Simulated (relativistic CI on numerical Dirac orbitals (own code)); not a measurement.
# Level scheme of Lr54+

These numbers are calculated, not measured: Dirac-Coulomb-Breit CI, orbitals from a KLI potential per configuration, model QED, unscaled Slater integrals (own radial code, finite nucleus).

Configurations in the expansion (outside the closed core [Ar] 3d10): 4s2 4p6 4d10 4f3, 4s2 4p6 4d9 4f4, 4s2 4p5 4d10 4f4, 4s2 4p6 4d10 4f2 5s, 4s2 4p6 4d10 4f2 5p, 4s2 4p6 4d10 4f 5s2, 4s 4p6 4d10 4f4, 4s2 4p6 4d9 4f3 5s, 4s2 4p6 4d10 4f 5s 5p, 4s2 4p6 4d10 4f2 5d, 4s2 4p6 4d9 4f2 5s2, 4s2 4p6 4d10 4f2 6s, 4s 4p6 4d10 4f2 5s2. Levels of other configurations are missing.

The lowest level is 4s2 4p6 4d10 4f3 4I°_9/2, with 58 % of that term; Hund's rules for 4s2 4p6 4d10 4f3 give 4I° with J = 9/2, in agreement.

| No. | Configuration | Term | J | E (eV) | % | Next component (%) | Landé g | Lifetime (s) |
| --- | --- | --- | --- | --- | --- | --- | --- | --- |
| 1 | 4s2 4p6 4d10 4f3 | 4I° | 9/2 | 0.000 | 58 | 34 2H° | 0.814 |  |
| 2 | 4s2 4p6 4d10 4f3 | 2D° | 3/2 | 9.303 | 44 | 32 4F° | 0.801 |  |
| 3 | 4s2 4p6 4d10 4f3 | 4G° | 5/2 | 15.302 | 41 | 37 2F° | 0.804 | 1.55e-02 |
| 4 | 4s2 4p6 4d10 4f3 | 4I° | 11/2 | 25.711 | 86 | 13 2H° | 0.975 | 3.87e-06 |
| 5 | 4s2 4p6 4d10 4f3 | 2G° | 9/2 | 30.441 | 35 | 31 4I° | 0.989 | 6.34e-06 |
| 6 | 4s2 4p6 4d10 4f3 | 2K° | 13/2 | 33.658 | 57 | 31 4I° | 0.996 | 2.77e-04 |
| 7 | 4s2 4p6 4d10 4f3 | 4F° | 5/2 | 34.054 | 64 | 21 2D° | 0.993 | 7.16e-06 |
| 8 | 4s2 4p6 4d10 4f3 | 4S° | 3/2 | 34.427 | 36 | 32 4F° | 1.256 | 7.63e-06 |
| 9 | 4s2 4p6 4d10 4f3 | 2G° | 7/2 | 34.440 | 54 | 23 4F° | 0.985 | 2.44e-05 |
| 10 | 4s2 4p6 4d10 4f3 | 2L° | 15/2 | 37.897 | 48 | 41 2K° | 1.013 | 3.23e-03 |
| 11 | 4s2 4p6 4d10 4f3 | 4G° | 7/2 | 38.770 | 59 | 20 4F° | 1.060 | 5.88e-06 |
| 12 | 4s2 4p6 4d10 4f3 | 4D° | 1/2 | 41.486 | 64 | 36 2P° | 0.227 | 8.23e-06 |
| 13 | 4s2 4p6 4d10 4f3 | 4D° | 5/2 | 41.493 | 38 | 31 2D° | 1.084 | 6.05e-06 |
| 14 | 4s2 4p6 4d10 4f3 | 4D° | 3/2 | 41.619 | 43 | 37 2D° | 1.039 | 1.69e-05 |
| 15 | 4s2 4p6 4d10 4f3 | 2I° | 11/2 | 41.722 | 44 | 42 2H° | 1.032 | 1.01e-04 |
| 16 | 4s2 4p6 4d10 4f3 | 2H° | 9/2 | 45.129 | 38 | 28 2G° | 1.060 | 1.35e-04 |
| 17 | 4s2 4p6 4d10 4f3 | 4I° | 13/2 | 55.148 | 68 | 29 2K° | 1.048 | 2.43e-06 |
| 18 | 4s2 4p6 4d10 4f3 | 4D° | 7/2 | 58.791 | 41 | 29 2F° | 1.213 | 1.30e-05 |
| 19 | 4s2 4p6 4d10 4f3 | 2H° | 9/2 | 59.943 | 41 | 34 4F° | 1.069 | 2.89e-06 |
| 20 | 4s2 4p6 4d10 4f3 | 4I° | 15/2 | 61.034 | 49 | 41 2L° | 1.072 | 5.36e-06 |
| 21 | 4s2 4p6 4d10 4f3 | 2H° | 11/2 | 61.317 | 67 | 17 4G° | 1.091 | 5.09e-06 |
| 22 | 4s2 4p6 4d10 4f3 | 4F° | 7/2 | 61.807 | 41 | 40 2G° | 1.077 | 3.59e-06 |
| 23 | 4s2 4p6 4d10 4f3 | 4S° | 3/2 | 62.996 | 40 | 30 2D° | 1.285 | 3.15e-06 |
| 24 | 4s2 4p6 4d10 4f3 | 2D° | 5/2 | 65.729 | 68 | 22 4F° | 1.167 | 4.95e-06 |
| 25 | 4s2 4p6 4d10 4f3 | 4G° | 9/2 | 66.060 | 47 | 33 2H° | 1.097 | 3.41e-06 |
| 26 | 4s2 4p6 4d10 4f3 | 2I° | 11/2 | 68.118 | 38 | 35 4G° | 1.083 | 5.92e-06 |
| 27 | 4s2 4p6 4d10 4f3 | 2P° | 1/2 | 68.188 | 64 | 36 4D° | 0.417 | 5.09e-06 |
| 28 | 4s2 4p6 4d10 4f3 | 2I° | 13/2 | 68.809 | 85 | 14 2K° | 1.048 | 8.75e-06 |
| 29 | 4s2 4p6 4d10 4f3 | 2L° | 17/2 | 69.833 | 100 |  | 1.050 | 9.56e-06 |
| 30 | 4s2 4p6 4d10 4f3 | 2D° | 3/2 | 70.902 | 46 | 41 4D° | 0.997 | 2.73e-06 |
| 31 | 4s2 4p6 4d10 4f3 | 2F° | 5/2 | 72.584 | 48 | 30 4D° | 0.973 | 2.21e-06 |
| 32 | 4s2 4p6 4d10 4f3 | 2F° | 7/2 | 75.394 | 35 | 32 4D° | 1.160 | 4.57e-06 |
| 33 | 4s2 4p6 4d10 4f3 | 2G° | 9/2 | 78.023 | 74 | 19 2H° | 1.069 | 7.01e-06 |
| 34 | 4s2 4p6 4d10 4f3 | 2F° | 7/2 | 81.190 | 49 | 40 2G° | 1.050 | 6.56e-06 |
| 35 | 4s2 4p6 4d10 4f3 | 2K° | 15/2 | 86.715 | 49 | 39 4I° | 1.097 | 2.39e-06 |
| 36 | 4s2 4p6 4d10 4f3 | 2G° | 9/2 | 90.967 | 50 | 26 4F° | 1.115 | 2.32e-06 |
| 37 | 4s2 4p6 4d10 4f3 | 2F° | 5/2 | 91.203 | 51 | 37 2D° | 1.010 | 3.62e-06 |
| 38 | 4s2 4p6 4d10 4f3 | 2H° | 11/2 | 94.233 | 51 | 34 4G° | 1.119 | 2.27e-06 |
| 39 | 4s2 4p6 4d10 4f3 | 2D° | 3/2 | 94.685 | 44 | 38 2P° | 1.104 | 2.21e-06 |
| 40 | 4s2 4p6 4d10 4f3 | 2F° | 5/2 | 106.450 | 61 | 27 2D° | 0.993 | 2.30e-06 |
| 41 | 4s2 4p6 4d10 4f3 | 2F° | 7/2 | 110.542 | 63 | 21 2G° | 1.110 | 1.61e-06 |
| 42 | 4s2 4p6 4d9 4f4 | 4H | 9/2 | 354.200 | 21 | 14 2H | 0.952 | 2.03e-10 |
| 43 | 4s2 4p6 4d9 4f4 | 4H | 7/2 | 356.601 | 21 | 19 4G | 0.839 | 3.00e-10 |
| 44 | 4s2 4p6 4d9 4f4 | 4I | 11/2 | 359.385 | 20 | 17 2I | 0.945 | 4.71e-10 |
| 45 | 4s2 4p6 4d9 4f4 | 4G | 5/2 | 359.973 | 23 | 21 6H | 0.756 | 2.42e-10 |

Energies count from the lowest computed level; ° marks odd parity; lifetimes are radiative, by E1, M1, E2, M2 decay to levels of this space only; some are left blank where a channel outside the calculation adds to the decay or the decay crosses a small, uncertain gap.

The mean weight of the leading LS term, summed over parents, in these 45 levels is 50 %, and that of the leading jj configuration (from the same eigenvectors) 95 %, so jj coupling describes them better and the LS labels are nominal.

At this charge energies of transitions that change n are usually good to better than 1 %, and those within a shell (Δn = 0) to a few per cent.

LS names give the leading component of a level, which can be under half, so a name can repeat, a term be missing and a line seem to break the LS rules.

Time and hardware: the calculation behind this took 2.3 s of wall time on one thread (processor not recorded).
